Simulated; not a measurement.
C₄H₁₃N₂Si, charge +1, singlet, geometry from GFN2-xTB (a state made from the parent by changing its charge). Base run: CAM-B3LYP/STO-3G run with an electronic-structure code.

Geometry (Å):
```xyz
20

C      1.6133    -1.2767     0.7987
N      1.4716    -0.0557     0.0161
C      2.7143     0.3225    -0.6442
Si     0.0459     0.8080    -0.1928
N     -1.4690     0.1012    -0.0270
C     -1.7608    -1.3183    -0.1795
C     -2.6467     0.8669     0.3603
H      0.7046    -1.4943     1.3523
H      1.8516    -2.1217     0.1505
H      2.4319    -1.1523     1.5090
H      3.0112    -0.4550    -1.3500
H      2.6050     1.2589    -1.1848
H      3.5066     0.4352     0.0967
H      0.1254     2.2069    -0.5266
H     -2.5793    -1.4400    -0.8904
H     -0.8951    -1.8579    -0.5524
H     -2.0716    -1.7501     0.7733
H     -2.4239     1.9287     0.4242
H     -3.0071     0.5272     1.3327
H     -3.4410     0.7183    -0.3719
```
Charge +1, spin multiplicity 1.
All else is at the program's defaults.

The base run was repeated with changes; each row names its change, and settings that it needs were set with it.

| change | E (Eh) |
|---|---|
| base | -552.22071 |
| functional = pbe0; dispersion = d3bj | -552.01719 |
| functional = hse06 | (withheld) |
| functional = revpbe | -552.27784 |
| functional = b3lyp5 | -552.16887 |
| functional = blyp; dispersion = d3bj | -552.22505 |
| functional = wB97M-V | (withheld) |
| functional = b3lyp | -552.40604 |
| functional = PBE0-DH | -551.90295 |
| functional = wB97X-V | (withheld) |
| functional = BHLYP | -552.26025 |
| functional = r2scan | -552.25004 |
| functional = SVWN5 | (withheld) |

Q: What belongs in the gaps?

A: 
- functional = hse06, E (Eh): -551.97896
- functional = wB97M-V, E (Eh): -552.38675
- functional = wB97X-V, E (Eh): -552.32491
- functional = SVWN5, E (Eh): -548.80412

Total energies compare only within one method and basis.
